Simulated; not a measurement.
Species: KF, net charge 0, singlet state. SMILES: [K][F]
Coordinates optimised at B3LYP-D3(BJ)/def2-TZVP:
```xyz
2

K      0.0000     0.0000    -0.7078
F      0.0000     0.0000     1.4942
```

Quantity: vertical triplet-singlet gap (E(triplet) - E(singlet); each state is the SCF solution reached for its spin), in kcal/mol. Cores are frozen in MP2, double hybrids, RPA and coupled cluster. Open shells: UHF or UKS. Spin-orbit coupling is left out. Frozen are the shells of the preceding noble gas and the d and f shells that filled before the atom's block. The outer core of K, Ca and their heavier congeners is not correlated, a term that matters for these elements. Non-relativistic. CBS marks a two-point X^-3 extrapolation of the correlation energy; Hartree-Fock from the larger set. The bracket is a focal-point correction in the basis named.

| level | program | vertical triplet-singlet gap (kcal/mol) |
|---|---|---|
| HF/def2-SVPD | unnamed code | 91.6 |
| HF/def2-TZVPPD | unnamed code | [?] |
| HF/def2-QZVPPD | unnamed code | 87.8 |
| SVWN5/def2-TZVPD | unnamed code | 140.5 |
| r2SCAN/def2-TZVPD | unnamed code | 128.0 |
| B3LYP/def2-TZVPD | unnamed code | 127.6 |
| BHLYP/def2-TZVPD | unnamed code | [?] |
| wB97M-V/def2-TZVPD | unnamed code | 130.4 |
| wB97X-V/def2-TZVPD | unnamed code | 131.3 |
| B2PLYP/def2-TZVPD | unnamed code | [?] |
| MP2/def2-SVPD | unnamed code | 138.1 |
| MP2/def2-TZVPPD | unnamed code | 138.3 |
| MP2/def2-QZVPPD | unnamed code | 141.0 |
| RI-MP2/def2-TZVPPD | unnamed code | 138.3 |
| RI-MP2/def2-QZVPPD | unnamed code | 141.0 |
| CCSD/def2-SVPD | unnamed code | 129.7 |
| CCSD/CBS(def2-TZVPPD,def2-QZVPPD) | unnamed code | [?] |
| CCSD(T)/def2-SVPD | unnamed code | 131.3 |
| CCSD(T)/def2-QZVPPD | unnamed code | 133.7 |
| RI-MP2/CBS(def2-TZVPPD,def2-QZVPPD)+[CCSD(T)-MP2]/def2-SVPD | unnamed code | [?] |

Task: Some entries are withheld; supply them.

Result: 
- HF/def2-TZVPPD, vertical triplet-singlet gap (kcal/mol): 87.3
- BHLYP/def2-TZVPD, vertical triplet-singlet gap (kcal/mol): 118.7
- B2PLYP/def2-TZVPD, vertical triplet-singlet gap (kcal/mol): 130.3
- CCSD/CBS(def2-TZVPPD,def2-QZVPPD), vertical triplet-singlet gap (kcal/mol): 132.0
- RI-MP2/CBS(def2-TZVPPD,def2-QZVPPD)+[CCSD(T)-MP2]/def2-SVPD, vertical triplet-singlet gap (kcal/mol): 135.9
